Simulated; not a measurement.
Results of a calculation; reference values are marked as such.
All-electron atom: Bi in [Hg] 6p2 7p1 (not the ground configuration). Level of theory: scalar-relativistic Kohn-Sham, r2SCAN, spin-polarised, spherical densities, finite nucleus; open shells are filled with parallel spins first (spin-orbit coupling, left out, can overturn this in heavy ions); meta-GGA in the generalised Kohn-Sham scheme; Fermi nuclear charge, rms radius 5.5211 fm (a radial shooting solver on a logarithmic mesh with Libxc functionals).

Radial electron density D(r) = 4 pi r^2 rho(r):

```
   r/bohr * D(r) (the largest magnitude, 157, reaches the edge; | marks zero)
 0.002381 |             *
 0.003359 |                    *
   0.0047 |                            *
  0.00663 |                                   *
 0.009352 |                                       *
  0.01319 |                                      *
  0.01846 |                                   *
  0.02604 |                                      *
  0.03673 |                                                 *
  0.05139 |                                                      *
   0.0725 |                                             *
   0.1023 |                                             *
   0.1442 |                                                  *
   0.2019 |                                  *
   0.2847 |                               *
   0.4016 |                               *
   0.5665 |              *
   0.7928 |         *
    1.118 |     *
    1.577 |  *
    2.225 |*
    3.114 *
    4.392 *
    6.195 *
    8.669 *
    12.23 *
    17.25 *
```

D(r) has 5 maxima, at r = 0.0104, 0.0486, 0.135, 0.348, 8.20 bohr, and minima at 0.0203, 0.0871, 0.245, 5.67 bohr, inside which lie 1.88, 11.01, 29.95, 82.06 electrons.

Timing: the run behind this took 0.5 s (wall time) on one thread (processor not recorded).
